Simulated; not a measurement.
`[Cl][InH][Cl]` + `C[Se][SiH2][Se]C` → `C[Se][InH][Cl]` + `C[Se][SiH2]Cl`  (redistribution)

Computed with an electronic-structure code on PBE0-D4/def2-TZVP structures; ΔE is electronic, products minus reactants. CBS: MP2 limit from def2 TZ/QZ plus the TZ coupled-cluster correction, frozen cores. Functionals use def2-TZVPP. def2 core potentials past Kr. For In, Se outer-core shells are correlated without core-valence functions, which leaves a few kJ/mol of doubt a bond. Scalar relativity is left out up to krypton. Each species was taken in one conformer, which may not be the lowest.

`[Cl][InH][Cl]`:

Cartesian coordinates in Å:
```
Cl -1.699 0.571 1.266
In -0.032 -0.147 -0.166
Cl 2.004 0.834 0.322
H -0.273 -1.258 -1.422
```

`C[Se][SiH2][Se]C`:

Z-matrix (Å, degrees):
```
C
Se 1 1.959
H 1 1.088 2 110.1
H 1 1.088 2 110.5 3 122.4
H 1 1.089 2 106.4 3 -118.7
Si 2 2.273 1 97.5 3 -49.9
Se 6 2.259 2 109.6 1 153.0
H 6 1.490 2 106.5 1 30.8
H 6 1.485 2 113.6 1 -89.7
C 7 1.958 6 97.3 2 -61.7
H 10 1.088 7 109.7 6 51.7
H 10 1.088 7 106.4 6 170.6
H 10 1.088 7 110.0 6 -70.4
```

`C[Se][InH][Cl]`:

```xyz
8

C     1.276    0.562    0.524
Se   -0.469    0.474    1.415
In   -1.767   -0.635   -0.377
Cl   -0.429   -1.053   -2.256
H     1.198    1.106   -0.413
H     1.930    1.095    1.211
H     1.660   -0.439    0.346
H    -3.399   -1.110   -0.451
```

`C[Se][SiH2]Cl`:

Cartesian coordinates in Å:
```
C -1.528 -0.390 -0.291
Se 0.155 -0.917 -1.142
Si 1.495 0.381 0.114
Cl 1.477 -0.162 2.102
H -2.314 -0.940 -0.805
H -1.691 0.679 -0.409
H -1.514 -0.666 0.761
H 2.869 0.221 -0.411
H 1.050 1.794 0.081
```

| level | ΔE (eV) |
| --- | --- |
| r2SCAN | -0.32 |
| PBE0 | -0.30 |
| MP2/def2-TZVPP | -0.33 |
| SCS-MP2/def2-QZVPP | -0.32 |

Problem. What does CCSD(T)/CBS give? (An estimate is asked.)

Solution. Computed: -0.32 eV. The listed levels differ from it by 0.00, 0.02, -0.01, 0.00 eV.

Largest T1 diagnostic among the species: 0.013.

CCSD(T)/CBS has its own doubt, a few kJ/mol and more with outer-core shells, so smaller differences from it don't rank the levels.

Wall times of runs on species here (4 to 13 atoms): PBE0-D4/def2-TZVPP single point (4 runs), 1.6 to 4.2 s each on 2 to 4 threads, plus one NVIDIA H100 GPU for one of the runs; MP2/def2-QZVPP single point (4 runs), 6 to 21 s each on 2 to 4 threads, plus one NVIDIA H100 GPU for one of the runs; CCSD(T)/def2-TZVPP single point (4 runs), 8 s to 3.6 min each on 2 to 4 threads, plus one NVIDIA H100 GPU for one of the runs; PBE0-D4/def2-TZVP vibrational analysis (3 runs), 38 s to 2.7 min each on 2 to 4 threads. The processor was AMD EPYC 7R13 (where recorded). Some hosts and some GPUs were shared, and the program was a development build.
